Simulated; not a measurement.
Reactions of C3H7NO (`CNC(C)=O`).

Isolated molecules relaxed with PBE0-D4/def2-TZVP; ΔE leaves out vibrations. CBS: MP2 limit from def2 TZ/QZ plus the TZ coupled-cluster correction, frozen cores. This one scheme is used for every species. DFT in def2-TZVPP. B3LYP here is the variant with VWN-RPA as its local correlation; programs differ in this. Each species was taken in one conformer, which may not be the lowest.

| reaction | CCSD(T)/CBS(def2) (kJ/mol) |
| --- | --- |
| `CNC(C)=O` + `BN` → `BNC(C)=O` + CH₃NH₂ | ? |
| `CNC(C)=O` + `[CH3][Al]([OH])[OH]` → `C[O][Al]([CH3])[OH]` + `CNC=O` | 86 |
| `CNC(C)=O` + `B1C=C1` → `CC1=CB1` + `CNC=O` | 3 |
| `CNC(C)=O` + `CC=N` → `C/C=N/C(C)=O` + CH₃NH₂ | 39 |
| `CNC(C)=O` + `NBOCF` → `CNBOCF` + `CC(N)=O` | ? |
| `CNC(C)=O` + `BCBCl` → `BCB(C)Cl` + `CC(N)=O` | -75 |

(1) Fill in the missing values. (An estimate is asked.)

Largest T1 diagnostic: 0.015, for `CNC=O`.

## Answers

(1) The program gave: `CNC(C)=O` + `BN` → `BNC(C)=O` + CH₃NH₂: +47.3 kJ/mol; `CNC(C)=O` + `NBOCF` → `CNBOCF` + `CC(N)=O`: +16.3 kJ/mol.

Wall times of runs on species here (6 to 13 atoms): PBE0-D4/def2-TZVPP single point (16 runs), 0.65 to 3.3 s each; CCSD(T)/def2-TZVPP single point (16 runs), 2.1 s to 5.3 min each. They ran on 2 to 4 threads of various Arm Neoverse and Intel Xeon processors (where recorded). Some hosts were shared, so the times are rough. The program was a development build.
